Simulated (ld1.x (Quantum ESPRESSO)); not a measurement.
## Scattering properties, PAW potential for Pm

- Element: promethium
- Generator: ld1.x (Quantum ESPRESSO) 7.5
- Type: PAW
- Functional: PBE
- Relativity: scalar-relativistic
- Frozen core: [Kr] 4d10
- Valence charge: 15
- Reference configuration: 4f5 5s2 5p6 5d0 6s2 6p0
- Partial waves: 5s (bound): rcut 2.30, rcutus 2.45 bohr; 6s (bound): rcut 2.30, rcutus 2.45 bohr; 5p (bound): rcut 2.25, rcutus 2.30 bohr; 6p (bound, empty): rcut 2.25, rcutus 2.30 bohr; 5d (bound, empty): rcut 3.35, rcutus 4.60 bohr; 5d channel at 1.1 Ry: rcut 3.35, rcutus 4.60 bohr; 4f (bound): rcut 0.90, rcutus 1.15 bohr; 4f channel at 4.1 Ry: rcut 0.90, rcutus 1.15 bohr
- Local potential: all-electron potential smoothed inside 3.60 bohr (lloc = -2)
- Core correction: Bessel-smoothed model core inside 0.55 bohr
- Augmentation charge: PSQ, inside the norm-conserving radii

The phase is arctan(r·u′/u) with u = r·R(r), unwrapped; energies in Ry, scanned from -5 to 5 Ry. A pole is an energy at which the radial function vanishes at the test radius. The pseudo phase is shifted by a multiple of π to meet the all-electron one at the reference energy, and phase errors are pseudo minus all-electron; the curves can meet again beyond the range given. Levels narrower than the energy grid can be missing from the lists of poles.

Question: For each channel, where are the poles, and over which energies does the pseudopotential scatter like the atom?

Answer:

```tsv
channel	radius (bohr)	reference energy (Ry)	poles, all-electron	poles, pseudo	unbroken range about the reference energy with phases within 0.05 rad	phase error 1 Ry above the reference energy (rad)
s	4.99	-0.26	0.08, 2.31	0.08, 2.33	below 3.6	+0.004
p	4.99	-0.09	0.55, 2.96	0.56, 3.01	below 1.5	+0.001
d	4.99	-0.13	-0.02, 1.51, 4.15	-0.02, 1.56	below 0.3	+0.013
f	4.99	-0.16	-0.14, 1.20, 3.12	-0.14, 1.28, 3.15	below 0.4	+0.050
```

Phases in the s channel:

```csv
E (Ry),all-electron,pseudo
-5.00,1.478,1.478
-4.48,1.472,1.472
-3.96,1.465,1.465
-3.44,1.457,1.457
-2.92,1.446,1.446
-2.40,1.431,1.431
-1.88,1.408,1.408
-1.36,1.368,1.368
-0.84,1.265,1.265
-0.32,-0.336,-0.336
0.20,-1.633,-1.633
0.72,-1.926,-1.923
1.24,-4.187,-4.168
1.76,-4.612,-4.608
2.28,-4.709,-4.706
2.80,-4.778,-4.774
3.32,-4.891,-4.879
3.84,-5.956,-5.703
4.36,-7.659,-7.647
4.88,-7.783,-7.782
```

Run time: the run behind this took 2.1 s of wall time on one thread (processor not recorded).
